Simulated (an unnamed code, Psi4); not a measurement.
Approach curve of the dimer H6OSi2 ··· CO (SMILES [SiH3]O[SiH3] and [C-]#[O+]). Monomers: optimised at B3LYP-D3(BJ) (def2-TZVP), held rigid. Orientation: a higher rigid-body minimum at GFN2-xTB. The monomers approach along the line of their centres of mass (distance R); nothing else relaxes.

Geometry at R = 5.01 Å (first 9 atoms: monomer A):
```
11

Si     1.5938    -0.3188     0.0849
O      0.0002     0.0047     0.0149
Si    -1.5937     0.3195    -0.0827
H      2.0227    -0.9809    -1.1680
H      2.3493     0.9429     0.2561
H      1.8683    -1.2143     1.2315
H     -2.3151    -0.4440     0.9606
H     -2.0985    -0.0765    -1.4171
H     -1.8270     1.7674     0.1198
C      5.5367    -1.1200     0.3003
O      4.4371    -0.8950     0.2249
```

- wB97X-D/def2-TZVP, counterpoise-corrected (Psi4)
- CCSD(T)/aug-cc-pVDZ = CCSD(T) on RHF/aug-cc-pVDZ, frozen core, counterpoise-corrected run with the unnamed code

Interaction energies in kJ/mol:

```json
[
 {"R / Å": "4.58", "wB97X-D/def2-TZVP": "25.94"},
 {"R / Å": "4.84", "wB97X-D/def2-TZVP": "7.63"},
 {"R / Å": "5.01", "wB97X-D/def2-TZVP": "2.28"},
 {"R / Å": "5.20", "wB97X-D/def2-TZVP": "-0.50"},
 {"R / Å": "5.42", "wB97X-D/def2-TZVP": "-1.69"},
 {"R / Å": "5.72", "wB97X-D/def2-TZVP": "-1.98"},
 {"R / Å": "5.97", "wB97X-D/def2-TZVP": "-1.83"},
 {"R / Å": "6.49", "wB97X-D/def2-TZVP": "-1.21"},
 {"R / Å": "7.25", "wB97X-D/def2-TZVP": "-0.50"},
 {"R / Å": "8.19", "wB97X-D/def2-TZVP": "-0.19"},
 {"R / Å": "9.52", "wB97X-D/def2-TZVP": "-0.06"}
]
```

Task: Estimate the CCSD(T)/aug-cc-pVDZ values at these points.

Result: 4.58: 27.71; 4.84: 7.22; 5.01: 1.28; 5.20: -1.78; 5.42: -2.89; 5.72: -2.74; 5.97: -2.21; 6.49: -1.23; 7.25: -0.52; 8.19: -0.20; 9.52: -0.07 (kJ/mol).
